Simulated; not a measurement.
Computed with an electronic-structure code on PBE0-D4/def2-TZVP structures; ΔE is electronic, products minus reactants. CCSD(T)/CBS is the MP2 limit (def2-TZVPP, def2-QZVPP) plus CCSD(T) − MP2 in def2-TZVPP, frozen cores. Functionals use def2-TZVPP. For Ge outer-core shells are correlated without core-valence functions, which leaves a few kJ/mol of doubt a bond. Scalar relativity is left out up to krypton. One conformer a species, not always the lowest.

Reaction (cleavage of the Ge–Ge bond): digermane + `N=C1O[SiH2]1` → `[GeH3]/[N]=C1\O[SiH2]1` + GeH₄

| level | ΔE (kcal/mol) | difference from CCSD(T)/CBS |
| --- | --- | --- |
| revPBE-D4 | 5.5 | 0.9 |
| B97M-V | 3.3 | -1.3 |
| PBE0-D4 | 6.7 | 2.1 |
| BHLYP-D4 | 4.2 | -0.4 |
| CAM-B3LYP-D4 | 4.0 | -0.6 |
| B2PLYP | 4.0 | -0.6 |
| revPBE | 7.5 | 2.9 |
| BLYP | 5.7 | 1.1 |
| BHLYP | 4.8 | 0.2 |
| CAM-B3LYP | 4.6 | 0.0 |
| RPA@PBE/def2-TZVPP | 3.0 | -1.6 |
| MP2/def2-SVP | 1.0 | -3.6 |
| CCSD/def2-SVP | 2.7 | -1.9 |
| MP2/def2-TZVPP | 2.4 | -2.2 |
| SCS-MP2/def2-TZVPP | 1.9 | -2.7 |
| HF/def2-QZVPP | 2.7 | -1.9 |
| CCSD(T)/CBS | 4.6 | 0 |

Largest T1 diagnostic among the species: 0.017.

At CCSD(T), def2-SVP lies −2.3 kcal/mol from the extrapolated value and def2-TZVPP −0.9 kcal/mol. From BLYP to BHLYP (50 % exact exchange), in def2-TZVPP and without D4, ΔE moves by −1.0 kcal/mol. The D4 term adds −1.0 kcal/mol with B3LYP and −0.6 kcal/mol with PBE0; it sums over pairs of atoms, weighted by their polarisabilities, and B3LYP, whose exchange is more repulsive, gets the larger term.

B3LYP here is the variant with VWN-RPA as its local correlation; programs differ in this.

CCSD(T)/CBS has its own doubt, a few kJ/mol and more with outer-core shells, so smaller differences from it don't rank the levels.

Wall-clock times of runs on species here (5 to 10 atoms): revPBE-D4/def2-TZVPP single point (4 runs), 0.65 to 2.5 s each; CAM-B3LYP-D4/def2-TZVPP single point (4 runs), 0.9 to 4.7 s each; PBE0-D4/def2-TZVP relaxation (4 runs), 2.5 to 44 s each; PBE0-D4/def2-TZVP vibrational analysis (4 runs), 17 s to 3.2 min each. They ran on 2 to 4 threads of Arm Neoverse V2 (where recorded). Some hosts were shared with other jobs. The program was a development build.
